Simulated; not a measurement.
Results of a calculation; reference values are marked as such.
All-electron atom: Pa53+ in [Kr] 4d2.

Level of theory: scalar-relativistic Kohn-Sham, r2SCAN, spin-polarised, spherical densities, finite nucleus; open shells are filled with parallel spins first (spin-orbit coupling, left out, can overturn this in heavy ions); meta-GGA in the generalised Kohn-Sham scheme; Fermi nuclear charge, rms radius 5.6995 fm (a radial shooting solver on a logarithmic mesh with Libxc functionals).

Energy parts (eV):
total: -682646.89
kinetic: 807716.24
electron-nucleus: -1610621.18
Hartree: 129715.74
exchange-correlation: -9457.70

Orbitals (lengths in bohr, moments of r in powers of bohr; r(max) is where P^2 peaks; r(90%) holds 90 % of the orbital's charge):
orbital,occ.,eigenvalue (eV),r(90%),<r^2>,r(max),<r>
1s up,1,-115858.3,0.0257,0.0002702,0.008288,0.01388
1s down,1,-115858.3,0.0257,0.0002702,0.008288,0.01388
2s up,1,-23914.09,0.0909,0.004033,0.04910,0.05821
2s down,1,-23909.42,0.0909,0.004032,0.04909,0.05821
2p up,3,-20421.35,0.0884,0.003583,0.04182,0.05407
2p down,3,-20417.46,0.0884,0.003583,0.04182,0.05406
3s up,1,-8047.858,0.218,0.02521,0.1380,0.1484
3s down,1,-8046.530,0.217,0.02519,0.1380,0.1484
3p up,3,-7063.926,0.226,0.02667,0.1402,0.1517
3p down,3,-7062.201,0.226,0.02665,0.1402,0.1516
3d up,5,-6219.787,0.212,0.02197,0.1143,0.1374
3d down,5,-6216.296,0.212,0.02197,0.1144,0.1374
4s up,1,-3758.276,0.422,0.1003,0.2939,0.2986
4s down,1,-3747.099,0.423,0.1004,0.2939,0.2987
4p up,3,-3395.617,0.445,0.1101,0.3079,0.3119
4p down,3,-3384.636,0.445,0.1102,0.3079,0.3120
4d up,2,-3057.235,0.449,0.1093,0.3020,0.3093
4d down,0,-3046.086,0.449,0.1094,0.3020,0.3093
5s up,0,-2144.511,0.706,0.2893,0.5242,0.5085
5s down,0,-2134.826,0.707,0.2892,0.5229,0.5082
5p up,0,-1978.381,0.743,0.3195,0.5522,0.5334
5p down,0,-1967.923,0.745,0.3201,0.5519,0.5336

The highest occupied level is 4d up at -3057.2 eV. The density falls to 0.001 e/bohr^3 at r = 0.84 bohr. The spin density at the nucleus is -52.8 e/bohr^3 (1s -4.1, 2s -100.2, 3s 27.8, 4s 23.7). Summed over all electrons, <r^2> = 1.540 bohr^2, which gives a Langevin (diamagnetic) susceptibility term of -1.22 x 10^-6 cm^3/mol.

The calculation behind this took 0.33 s (wall time) on one thread (processor not recorded).
